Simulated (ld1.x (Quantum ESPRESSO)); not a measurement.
Th: RRKJ pseudisation with PBE, scalar-relativistic reference atom.

Input for ld1.x (Quantum ESPRESSO) 7.5:

```
&input
   title='Th', zed=90., rel=1, dft='PBE', iswitch=3,
   config='[Rn] 5f0 6d2 7s1.5 7p0',
   nld=4, rlderiv=4.00, eminld=-6.0, emaxld=5.0, deld=0.02
 /
 &inputp
   pseudotype=2, tm=.false., rho0=0.02, lloc=0,
   nlcc=.false.,
   file_pseudopw='Th.UPF', file_wfcaegen='ae.wfc', file_wfcncgen='nc.wfc', file_beta='beta', file_chi='chi'
 /
4
6P  2  1   6.00   0.00  2.45  2.45  0.0
6D  3  2   2.00   0.00  3.70  3.70  0.0
5F  4  3   0.00   0.00  1.90  1.90  0.0
6S  1  0   2.00   0.00  2.55  2.55  0.0
 &test
   configts(1)='5f0 6s2 6p6 6d2 7s1.5 7p0'
 /
```

Command:

```bash
ld1.x < Th.in > Th.out
```

Output (shortened: banner, matrices, multipoles, cross overlaps and the repeated all-electron block are left out):

```
Program LD1 v.7.5
     --------------------------- All-electron run ----------------------------

     Th
     scalar relativistic calculation

     atomic number is 90.00
     dft =PBE   lsd =0 sic =0 latt =0  beta=0.20 tr2=1.0E-14
     Exchange-correlation= PBE
                           (   1   4   3   4   0   0   0)
     mesh =1289 r(mesh) =  99.50325 a.u. xmin = -7.00 dx = 0.01250
     1 Ry =  13.60569312 eV, c = 137.03599908

     n l     nl                  e(Ry)          e(Ha)          e(eV)
     1 0     1S 1( 2.00)     -8089.7565     -4044.8782   -110066.7441
     2 0     2S 1( 2.00)     -1500.2677      -750.1339    -20412.1822
     2 1     2P 1( 6.00)     -1254.8366      -627.4183    -17072.9211
     3 0     3S 1( 2.00)      -376.1746      -188.0873     -5118.1162
     3 1     3P 1( 6.00)      -307.6856      -153.8428     -4186.2764
     4 0     4S 1( 2.00)       -94.7432       -47.3716     -1289.0469
     4 1     4P 1( 6.00)       -72.3624       -36.1812      -984.5402
     3 2     3D 1(10.00)      -246.4391      -123.2195     -3352.9745
     5 0     5S 1( 2.00)       -21.0323       -10.5161      -286.1588
     5 1     5P 1( 6.00)       -14.2188        -7.1094      -193.4572
     4 2     4D 1(10.00)       -49.2103       -24.6052      -669.5403
     6 0     6S 1( 2.00)        -3.5846        -1.7923       -48.7703
     5 2     5D 1(10.00)        -6.8930        -3.4465       -93.7838
     4 3     4F 1(14.00)       -24.4237       -12.2118      -332.3008
     6 1     6P 1( 6.00)        -1.9265        -0.9632       -26.2112
     5 3     5F 1( 0.00)        -0.4905        -0.2453        -6.6740
     6 2     6D 1( 2.00)        -0.4242        -0.2121        -5.7715
     7 0     7S 1( 1.50)        -0.5046        -0.2523        -6.8653
     7 1     7P 1( 0.00)        -0.2416        -0.1208        -3.2866

     final scf error:  6.6E-15 reached in  28 iterations

     Etot =  -52895.026663 Ry,  -26447.513331 Ha, -719673.500504 eV

     Ekin =   61732.065631 Ry,   30866.032816 Ha,  839907.540830 eV
     Encl = -133449.483083 Ry,  -66724.741542 Ha,-1815672.714251 eV
     Eh   =   19729.126409 Ry,    9864.563205 Ha,  268428.439506 eV
     Exc  =    -906.735620 Ry,    -453.367810 Ha,  -12336.766590 eV

     normalization and overlap integrals

     s(1S/1S) =  1.000000  <r> =   0.0141  <r2> =    0.0003  r(max) =   0.0084
     s(2S/2S) =  1.000000  <r> =   0.0592  <r2> =    0.0042  r(max) =   0.0498
     s(2P/2P) =  1.000000  <r> =   0.0549  <r2> =    0.0037  r(max) =   0.0423
     s(3S/3S) =  1.000000  <r> =   0.1527  <r2> =    0.0267  r(max) =   0.1405
     s(3P/3P) =  1.000000  <r> =   0.1565  <r2> =    0.0284  r(max) =   0.1441
     s(4S/4S) =  1.000000  <r> =   0.3316  <r2> =    0.1240  r(max) =   0.3167
     s(4P/4P) =  1.000000  <r> =   0.3565  <r2> =    0.1442  r(max) =   0.3371
     s(3D/3D) =  1.000000  <r> =   0.1422  <r2> =    0.0236  r(max) =   0.1165
     s(5S/5S) =  1.000000  <r> =   0.6972  <r2> =    0.5430  r(max) =   0.6621
     s(5P/5P) =  1.000000  <r> =   0.7848  <r2> =    0.6909  r(max) =   0.7318
     s(4D/4D) =  1.000000  <r> =   0.3707  <r2> =    0.1581  r(max) =   0.3371
     s(6S/6S) =  1.000000  <r> =   1.5342  <r2> =    2.6265  r(max) =   1.4193
     s(5D/5D) =  1.000000  <r> =   0.9286  <r2> =    0.9792  r(max) =   0.8292
     s(4F/4F) =  1.000000  <r> =   0.3702  <r2> =    0.1610  r(max) =   0.2975
     s(6P/6P) =  1.000000  <r> =   1.8756  <r2> =    3.9521  r(max) =   1.6698
     s(5F/5F) =  1.000000  <r> =   1.5892  <r2> =    3.1468  r(max) =   1.1476
     s(6D/6D) =  1.000000  <r> =   3.0235  <r2> =   10.6587  r(max) =   2.3993
     s(7S/7S) =  1.000000  <r> =   3.9161  <r2> =   17.2054  r(max) =   3.4476
     s(7P/7P) =  1.000000  <r> =   5.3780  <r2> =   32.6121  r(max) =   4.6538

     ------------------------ End of All-electron run ------------------------

     --------------------- Generating NC pseudopotential ---------------------

      Generating local pot.: lloc=0, matching radius rcloc =   2.5500

      Wfc   6P  rcut= 2.460  Estimated cut-off energy=       30.08 Ry
      This function has    0 nodes for 0 < r <    2.460

      Wfc   6D  rcut= 3.670  Estimated cut-off energy=       17.46 Ry
      This function has    0 nodes for 0 < r <    3.670

      Wfc   5F  rcut= 1.916  Estimated cut-off energy=       80.74 Ry
      This function has    0 nodes for 0 < r <    1.916

     ------------------- End of pseudopotential generation -------------------

     Computing logarithmic derivative in   3.98071
     Message from routine compute phi:
     negative determinant

      ld=  -0.122529 f2ae -0.188134 faenor  0.490825
     Computing logarithmic derivative in   3.98071
     Computing the partial wave expansion
       no projector for channel:   0
     R is outside the sphere for l=    1 j= 0.00
     R is outside the sphere for l=    2 j= 0.00
     R is outside the sphere for l=    3 j= 0.00

     ---------------------- Testing the pseudopotential ----------------------

     Th
     scalar relativistic calculation

     atomic number is 90.00   valence charge is 12.00
     dft =PBE   lsd =0 sic =0 latt =0  beta=0.20 tr2=1.0E-14
     mesh =1289 r(mesh) =  99.50325 xmin = -7.00 dx = 0.01250

     n l     nl             e AE (Ry)        e PS (Ry)    De AE-PS (Ry)
     4 3     5F   1( 0.00)       -0.49053       -0.52883        0.03829  !
     1 0     6S   1( 2.00)       -3.58455       -3.62335        0.03880  !
     2 1     6P   1( 6.00)       -1.92649       -1.96012        0.03363  !
     3 2     6D   1( 2.00)       -0.42420       -0.44903        0.02483  !
     2 0     7S   1( 1.50)       -0.50459       -0.14813       -0.35647  !
     3 1     7P   1( 0.00)       -0.24156       -0.26429        0.02272  !

     eps = 3.0E-15  iter = 19

     Etot =  -52895.026663 Ry,  -26447.513331 Ha, -719673.500504 eV
     Etotps =   -67.575106 Ry,     -33.787553 Ha,    -919.406160 eV

     Ekin =      14.972305 Ry,       7.486153 Ha,     203.708591 eV
     Encl =    -127.606373 Ry,     -63.803187 Ha,   -1736.173156 eV
     Ehrt =      49.872648 Ry,      24.936324 Ha,     678.551943 eV
     Ecxc =      -8.165381 Ry,      -4.082691 Ha,    -111.095671 eV
     Epseu=       3.351695 Ry,       1.675848 Ha,      45.602134 eV

     ---------------------- End of pseudopotential test ----------------------
```

Generation and configuration tests took about 3.2 s on one core of a shared server CPU.
